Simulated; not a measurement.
def2 core potentials replace the inner electrons of Sn.

Cartesian coordinates (Å):
```xyz
63

Sn     2.0557    -0.2095    -0.6133
Sn     0.6762     2.7676    -0.3047
Sn    -2.5555     3.0752    -0.8328
Sn    -4.4642     0.4338    -0.4020
Sn    -3.1036    -2.5419    -0.7387
Sn     0.1272    -2.8494    -0.2184
O      1.4162     1.2119     0.8367
O     -1.1141     3.0381     0.7349
O     -3.5268     1.9370     0.6932
O     -3.8305    -1.1876     0.7442
O     -1.6740    -2.7403     0.8347
O      1.1635    -1.4424     0.8862
Sn     0.6806    -0.0221     2.4440
Sn    -2.0969     1.9575     2.3106
Sn    -2.4325    -1.4295     2.3677
O     -1.2639     0.1517     1.5614
O     -0.1948     1.7702     3.3338
O     -3.1503     0.3652     3.3303
O     -0.5744    -1.4763     3.4729
O      1.4120     1.4134    -1.7828
O     -0.7546     2.9614    -1.8757
O     -3.6192     1.6584    -1.9309
O     -3.8749    -0.9809    -1.8848
O     -1.3197    -2.8122    -1.7807
O      1.1056    -1.7113    -1.7327
Sn     0.0229     1.6563    -3.4020
Sn    -3.0860     0.2472    -3.4701
Sn    -0.3101    -1.7330    -3.3491
O     -1.1543     0.0720    -2.5947
O     -1.8654     1.7317    -4.4470
O     -2.1888    -1.4876    -4.3826
O      0.7310    -0.1405    -4.3660
H      3.7507    -0.3784    -0.7278
H      1.6541     4.1629    -0.1680
H     -3.2593     4.6209    -1.0234
H     -6.1632     0.5985    -0.3132
H     -4.0934    -3.9280    -0.8794
H      0.8153    -4.4040    -0.0329
H     -2.7294     3.2655     3.2260
H     -3.2939    -2.5768     3.3119
H     -0.0776     2.0359     4.2668
H     -3.9681     0.4512     3.8578
H     -0.2763    -2.2219     4.0286
H      0.8720     2.7986    -4.3624
H     -4.4737     0.3649    -4.4734
H      0.3025    -3.0491    -4.2660
H     -2.1358     2.3643    -5.1397
H     -2.5431    -2.0299    -5.1129
H      1.5363    -0.2276    -4.9116
C      2.5709    -0.1844     3.5417
C      3.7250    -0.3140     2.5965
C      4.1714    -1.5851     2.1666
C      5.2716    -1.7063     1.3048
C      5.9414    -0.5577     0.8475
C      5.5003     0.7127     1.2574
C      4.3999     0.8335     2.1191
H      2.4505    -1.0625     4.2044
H      2.6192     0.7342     4.1572
H      3.6615    -2.4902     2.5313
H      5.6202    -2.7049     1.0010
H      6.8158    -0.6532     0.1867
H      6.0291     1.6158     0.9171
H      4.0695     1.8314     2.4468
```
Charge +2, spin multiplicity 1.

Question: Give the LUMO, HOMO–LUMO gap, HOMO and total energy at the level CAM-B3LYP-D3(BJ)/def2-SVP // PBE-D3(BJ)/def2-SVP.

Answer: 
| Item | Value |
|---|---|
| LUMO | -6.33 eV |
| HOMO–LUMO gap | 6.02 eV |
| HOMO | -12.36 eV |
| total energy | -4355.5616 Ha |
